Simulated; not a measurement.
Consider the ligand exchange at the Si–C bond: `CC#C[SiH2]Cl` + `B[SeH]` → `B[Se][SiH2]Cl` + `C#CC`.

Program: an electronic-structure code. Geometries: PBE0-D4/def2-TZVP. ΔE: electronic, gas phase. CCSD(T)/CBS adds triple-zeta CCSD(T) − MP2 to the extrapolated MP2 energy (def2 sets, frozen cores). This one scheme is used for every species. DFT in def2-TZVPP. B3LYP here is the variant with VWN-RPA as its local correlation; programs differ in this. For Se outer-core shells are correlated without core-valence functions, which leaves a few kJ/mol of doubt a bond. Scalar relativity is left out up to krypton. Each species was taken in one conformer, which may not be the lowest.

Q: Is it downhill or uphill in electronic energy at CCSD(T)/CBS, and by how much? (Best estimate.)

A: Computed: Downhill: ΔE = -15.7 kJ/mol.

Q: What do these levels give: PBE-D4, PBE0-D4, B3LYP-D4, ωB97M-V, B2PLYP, CCSD/def2-TZVPP? (Best estimate.)

A: the program gave: PBE-D4 -14.0, PBE0-D4 -15.3, B3LYP-D4 -11.1, ωB97M-V -13.6, B2PLYP -8.0, CCSD/def2-TZVPP -9.7 kJ/mol.

Largest T1 diagnostic among the species: 0.013.

In def2-TZVPP, CCSD(T) changes the Hartree–Fock value by −3.6 kJ/mol (the triples alone add −0.4 kJ/mol) and MP2 changes it by −6.3 kJ/mol. The D4 term adds −5.3 kJ/mol with B3LYP and −2.7 kJ/mol with PBE0; it sums over pairs of atoms, weighted by their polarisabilities, and B3LYP, whose exchange is more repulsive, gets the larger term.

Wall times of runs on species here (5 to 10 atoms): PBE-D4/def2-TZVPP single point (4 runs), 0.7 to 2.4 s each; B3LYP-D4/def2-TZVPP single point (4 runs), 0.95 to 4.9 s each; PBE0-D4/def2-TZVP relaxation (4 runs), 4.9 to 27 s each; CCSD(T)/def2-TZVPP single point (4 runs), 7 s to 1.9 min each. They ran on 2 to 4 threads of Arm Neoverse V1 (where recorded). Some hosts were shared, and the program was a development build.
